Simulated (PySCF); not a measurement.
In(F)2(OH)(OH2) (F2H3InO2), SMILES O.[F][In]([OH])[F] (of its parts, which are bonded in the computed structure), neutral, multiplicity 1.

Geometry optimised at r2SCAN-D4/def2-SVP. The structure was generated by enumeration; whether it is a known compound was not checked. The def2 effective core potentials stand for the cores of In; spin–orbit coupling is left out. Other conformers were not sampled.

Computed with C-PCM-PBE0/def2-SVP (PySCF 2.14.0).

The values are the electrostatic part of the solvation free energy, E(continuum) − E(gas) at the gas-phase geometry, in a cavity of scaled van der Waals radii (PySCF's table); cavitation and dispersion terms are not included. A continuum can't describe solvent molecules that bind to the metal. In vacuum the orbital gap is 6.82 eV. The dipole moment in vacuum is 3.25 D.

Task: Estimate the values in water (ε = 78.36), acetone (ε = 20.49), diethylether (ε = 4.24). (An estimate is asked for; the answer gives what the named calculation found.)

Result: 
```csv
solvent,ε,ΔG(elec) (kcal/mol),dipole (D),gap (eV)
water,78.36,-16.6,3.71,6.83
acetone,20.49,-15.9,3.69,6.83
diethylether,4.24,-12.6,3.60,6.83
```
